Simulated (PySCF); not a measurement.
## [Hg(MeCN)]2+ at several levels of theory

Computed with PySCF 2.14.0 (density fitting, no spin-orbit coupling) at the geometry relaxed with PBE0:

```xyz
7
[Hg(MeCN)]2+ (singlet)
Hg    0.0000    0.0000   -0.4616
N     0.0000    0.0000    1.5404
C     0.0000    0.0000    2.7020
C    -0.0001    0.0000    4.1262
H    -1.0450    0.0000    4.4903
H     0.5224   -0.9050    4.4903
H     0.5224    0.9050    4.4903
```

```json
{"level": "PBE0", "basis": "Hg def2-SVP with ECP60, N def2-SVP, C def2-SVP, H def2-SVP", "state": "singlet", "HOMO (eV)": "-20.45", "gap (eV)": "3.89", "charge on Hg1 (e)": "1.51", "dipole about the centre of mass (D)": "7.58", "largest force component (eV/Å)": "0.01"}
{"level": "TPSS", "basis": "the same", "state": "singlet", "HOMO (eV)": "-19.25", "gap (eV)": "1.77", "charge on Hg1 (e)": "1.47", "dipole about the centre of mass (D)": "7.96", "largest force component (eV/Å)": "1.07"}
{"level": "PBE0", "basis": "Hg def2-TZVP with ECP60, N def2-TZVP, C def2-TZVP, H def2-TZVP", "state": "singlet", "HOMO (eV)": "-20.41", "gap (eV)": "3.83", "charge on Hg1 (e)": "1.40", "dipole about the centre of mass (D)": "7.66", "largest force component (eV/Å)": "0.94"}
```

Charges are Mulliken's, which hang on the basis. The relaxation used the grid (50, 194), these runs (75, 302) or, all-electron (x2c bases, spin-free X2C Hamiltonian), (99, 590).

(1) What does PBE with Hg def2-SVP with ECP60, N def2-SVP, C def2-SVP, H def2-SVP give here?

Results:

(1) state singlet, HOMO (eV) -19.18, gap (eV) 1.49, charge on Hg1 (e) 1.44, dipole about the centre of mass (D) 8.25, largest force component (eV/Å) 1.59. Time: 3.8 s on 2 threads of Intel(R) Xeon(R) Platinum 8488C (Sapphire Rapids) (shared host), from an already converged density.
